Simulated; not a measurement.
Values are calculated unless marked as measured or tabulated.
All-electron atom: Bh3+ in [Rn] 5f14 6d4 (the NIST ground configuration). Level of theory: scalar-relativistic Kohn-Sham, SCAN, spin-polarised, spherical densities, finite nucleus; open shells are filled with parallel spins first (spin-orbit coupling, left out, can overturn this in heavy ions); meta-GGA in the generalised Kohn-Sham scheme; Fermi nuclear charge, rms radius 5.97 fm (estimated from 0.836 A^(1/3) + 0.57 fm) (a radial shooting solver on a logarithmic mesh with Libxc functionals).

Unscreened Slater integrals over Kohn-Sham orbitals (eV). They are taken over the spin-up orbitals.

\begin{tabular}{lr}
integral & value \\ \hline
F0(6d,6d) & 13.019 \\
F2(6d,6d) & 7.0351 \\
F4(6d,6d) & 4.7281 \\
F0(6d,5f) & 16.143 \\
F2(6d,5f) & 4.8599 \\
F4(6d,5f) & 2.4416 \\
G1(6d,5f) & 1.9239 \\
G3(6d,5f) & 1.6313 \\
G5(6d,5f) & 1.2869 \\
F0(6d,6p) & 14.898 \\
F2(6d,6p) & 7.3352 \\
G1(6d,6p) & 8.1964 \\
G3(6d,6p) & 5.1681 \\
F0(6d,6s) & 15.658 \\
G2(6d,6s) & 3.8548 \\
F0(5f,5f) & 29.646 \\
F2(5f,5f) & 14.954 \\
F4(5f,5f) & 9.8923 \\
F6(5f,5f) & 7.3185 \\
F0(5f,6p) & 21.457 \\
F2(5f,6p) & 8.8080 \\
G2(5f,6p) & 4.7151 \\
G4(5f,6p) & 3.6451 \\
F0(5f,6s) & 25.320 \\
G3(5f,6s) & 7.0381 \\
F0(6p,6p) & 18.401 \\
F2(6p,6p) & 10.133 \\
F0(6p,6s) & 20.223 \\
G1(6p,6s) & 12.119 \\
F0(6s,6s) & 23.062 \\
\end{tabular}

Derived for the open shells (J is the average intra-shell exchange parameter used in DFT+U). 6d: Racah B = F2/49 - 5 F4/441 = 0.08997 eV, C = 35 F4/441 = 0.3752 eV, C/B = 4.17, F4/F2 = 0.672, J = (F2 + F4)/14 = 0.8402 eV.

Timing: the calculation behind this took 0.32 s (wall time) on one thread (processor not recorded).
